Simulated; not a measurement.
Consider the redistribution: `[SiH3]B1CN1` + `C[SiH2]S[SiH2]Cl` → `Cl[SiH2]B1CN1` + `C[SiH2]S[SiH3]`.

Isolated molecules relaxed with PBE0-D4/def2-TZVP; ΔE leaves out vibrations. CCSD(T)/CBS is the MP2 limit (def2-TZVPP, def2-QZVPP) plus CCSD(T) − MP2 in def2-TZVPP, frozen cores. Functionals use def2-TZVPP. B3LYP here is the variant with VWN-RPA as its local correlation; programs differ in this. One conformer a species, not always the lowest.

```
             level  ΔE (kJ/mol)  difference from CCSD(T)/CBS
            PBE-D4          7.6                          1.8
         r2SCAN-D4          6.9                          1.1
           PBE0-D4          6.8                          1.0
          B3LYP-D4          4.8                         -1.0
           ωB97X-V          5.2                         -0.6
           ωB97M-V          6.8                          1.0
            B2PLYP          3.8                         -2.0
               PBE          6.2                          0.4
            r2SCAN          6.6                          0.8
              PBE0          5.5                         -0.3
             B3LYP          2.5                         -3.3
     HF/def2-TZVPP         -1.6                         -7.4
    MP2/def2-TZVPP          6.0                          0.2
SCS-MP2/def2-TZVPP          3.9                         -1.9
   CCSD/def2-TZVPP          4.0                         -1.8
CCSD(T)/def2-TZVPP          5.1                         -0.7
     HF/def2-QZVPP         -1.7                         -7.5
    MP2/def2-QZVPP          6.4                          0.6
SCS-MP2/def2-QZVPP          4.1                         -1.7
      HF/CBS(def2)         -1.7                         -7.5
     MP2/CBS(def2)          6.7                          0.9
    CCSD/CBS(def2)          4.7                         -1.1
       CCSD(T)/CBS          5.8                            0
```

Largest T1 diagnostic among the species: 0.014.

In def2-TZVPP, CCSD(T) changes the Hartree–Fock value by +6.7 kJ/mol (the triples alone add +1.1 kJ/mol) and MP2 changes it by +7.6 kJ/mol.

CCSD(T)/CBS has its own doubt, a few kJ/mol and more with outer-core shells, so smaller differences from it don't rank the levels.

Wall times of runs on species here (10 to 12 atoms): PBE-D4/def2-TZVPP single point (4 runs), 1 to 3.2 s each; r2SCAN-D4/def2-TZVPP single point (4 runs), 1.6 to 6 s each; wB97X-V/def2-TZVPP single point (4 runs), 2.8 to 10 s each; B97M-V/def2-TZVPP single point (3 runs), 2.8 to 12 s each; PBE0-D4/def2-TZVP relaxation (4 runs), 8.5 to 37 s each; PBE0-D4/def2-TZVP vibrational analysis (3 runs), 55 s to 2.4 min each. They ran on 2 to 4 threads of various AMD EPYC, Arm Neoverse and Intel Xeon processors (where recorded). Some hosts were shared, and the program was a development build.
